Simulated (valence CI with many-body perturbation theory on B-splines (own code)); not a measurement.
## Fl⁸²⁺: calculated level list

Method: relativistic CI+MBPT: four valence electrons over a frozen Dirac-Fock core [Ar] 3d10, radial functions for each j: 11 s, 11 p, 9 d, 7 f, 5 g, 2 h, 1 i, with the one-electron correlation potential Σ1 (screened to all orders), the two-electron term Σ2, the three-electron term Σ3, Breit, model QED; selected single and double excitations, second order for the rest (own B-spline code, finite nucleus).

The last digits are not significant, and no measured levels were compared; by estimate large intervals hold to a few tenths of a per cent, small ones and those within an open d or f shell to about a per cent. The start configuration was taken from a lighter ion of the sequence.

Levels 1 to 45 of 80, with energies above the lowest level, (4s^2 4p1/2^2) J=0. "Leading %" is the weight of the configuration and term that name the level; weights of strongly mixed levels are sums over their largest components and can fall short. In the jj column 3d3/2^4 stands for four electrons in 3d with j = 3/2.

```
No.  Configuration  Term  J  E (eV)  Leading %      g                    Leading jj
  1         4s²4p²    ³P  0     0.0         67                 4s^2 4p1/2^2 (100 %)
  2         4s²4p²    ³P  1  1055.9        100  1.487      4s^2 4p1/2 4p3/2 (100 %)
  3         4s²4p²    ¹D  2  1062.7         66  1.152      4s^2 4p1/2 4p3/2 (100 %)
  4          4s4p³   ³P°  2  1271.2         49  1.493       4s 4p1/2^2 4p3/2 (99 %)
  5          4s4p³   ¹P°  1  1295.9         30  1.122       4s 4p1/2^2 4p3/2 (95 %)
  6        4s²4p4d   ³F°  2  1358.6         75  0.748      4s^2 4p1/2 4d3/2 (100 %)
  7        4s²4p4d   ³D°  1  1394.6         48  0.837       4s^2 4p1/2 4d3/2 (95 %)
  8        4s²4p4d   ³P°  2  1563.3         48  1.278       4s^2 4p1/2 4d5/2 (99 %)
  9        4s²4p4d   ³F°  3  1566.0         47  1.097      4s^2 4p1/2 4d5/2 (100 %)
 10        4s4p²4d    ³D  1  1576.3         48  0.473      4s 4p1/2^2 4d3/2 (100 %)
 11        4s4p²4d    ³D  2  1584.2         30  1.097       4s 4p1/2^2 4d3/2 (99 %)
 12        4s4p²4d    ³D  3  1776.4         39  1.323       4s 4p1/2^2 4d5/2 (99 %)
 13        4s4p²4d    ³D  2  1791.1         26  1.040       4s 4p1/2^2 4d5/2 (99 %)
 14        4s²4p4f    ³G  3  1879.0         73  0.810      4s^2 4p1/2 4f5/2 (100 %)
 15        4s²4p4f    ³F  2  1892.0         45  0.876       4s^2 4p1/2 4f5/2 (99 %)
 16        4s²4p4f    ³D  3  1947.2         53  1.191       4s^2 4p1/2 4f7/2 (99 %)
 17        4s²4p4f    ³G  4  1948.1         42  1.070      4s^2 4p1/2 4f7/2 (100 %)
 18        4s4p²4f   ³F°  2  2097.5         47  0.647      4s 4p1/2^2 4f5/2 (100 %)
 19        4s4p²4f   ³F°  3  2101.0         30  1.044       4s 4p1/2^2 4f5/2 (99 %)
 20         4s²4p²    ³P  2  2125.5         66  1.316           4s^2 4p3/2^2 (99 %)
 21         4s²4p²    ¹S  0  2141.8         67                  4s^2 4p3/2^2 (99 %)
 22        4s4p²4f   ³F°  4  2162.0         40  1.241      4s 4p1/2^2 4f7/2 (100 %)
 23        4s4p²4f   ³F°  3  2169.6         26  1.013       4s 4p1/2^2 4f7/2 (99 %)
 24          4s4p³   ³D°  2  2316.3         50  1.546       4s 4p1/2 4p3/2^2 (99 %)
 25          4s4p³   ³D°  3  2334.1         98  1.314       4s 4p1/2 4p3/2^2 (98 %)
 26          4s4p³   ³P°  0  2342.7         95              4s 4p1/2 4p3/2^2 (95 %)
 27          4s4p³   ³P°  1  2358.8         34  1.302       4s 4p1/2 4p3/2^2 (96 %)
 28          4s4p³   ¹D°  2  2359.4         71  1.084       4s 4p1/2 4p3/2^2 (93 %)
 29          4s4p³   ³P°  1  2362.6         32  1.323       4s 4p1/2 4p3/2^2 (99 %)
 30        4s²4p4d   ³D°  2  2444.8         49  1.048       4s^2 4p3/2 4d3/2 (92 %)
 31        4s²4p4d   ³F°  3  2447.1         51  1.062       4s^2 4p3/2 4d3/2 (98 %)
 32        4s²4p4d   ³P°  0  2448.6         95              4s^2 4p3/2 4d3/2 (95 %)
 33        4s²4p4d   ³P°  1  2448.7         53  1.076       4s^2 4p3/2 4d3/2 (96 %)
 34            4p⁴    ³P  2  2573.5         58  1.302        4p1/2^2 4p3/2^2 (87 %)
 35            4p⁴    ¹S  0  2589.0         55               4p1/2^2 4p3/2^2 (84 %)
 36        4s²4p4d   ³F°  4  2612.0        100  1.236      4s^2 4p3/2 4d5/2 (100 %)
 37        4s4p²4d    ⁵D  1  2614.6         48  1.090  4s 4p1/2 4p3/2 4d3/2 (100 %)
 38        4s4p²4d    ⁵D  0  2615.2         76          4s 4p1/2 4p3/2 4d3/2 (91 %)
 39        4s4p²4d    ⁵F  2  2615.7         42  1.056   4s 4p1/2 4p3/2 4d3/2 (94 %)
 40        4s4p²4d    ⁵F  3  2621.0         39  1.104   4s 4p1/2 4p3/2 4d3/2 (99 %)
 41        4s²4p4d   ¹D°  2  2623.0         44  1.208       4s^2 4p3/2 4d5/2 (99 %)
 42        4s4p²4d    ³G  4  2637.1         34  1.130   4s 4p1/2 4p3/2 4d3/2 (99 %)
 43        4s²4p4d   ³D°  3  2642.2         67  1.214       4s^2 4p3/2 4d5/2 (98 %)
 44        4s²4p4d   ¹P°  1  2649.1         61  1.072       4s^2 4p3/2 4d5/2 (99 %)
 45        4s4p²4d    ³F  2  2649.7         61  0.927   4s 4p1/2 4p3/2 4d3/2 (96 %)
```

The ionisation energy to 4s²4p ²P°1/2 of the next ion comes out as 8081.8 eV. All 80 levels together are meant to be complete up to 2951.3 eV.

Timing: the calculation behind this needed 3.8 min on one thread of Arm Neoverse V1. The host was shared, so the time is rough.
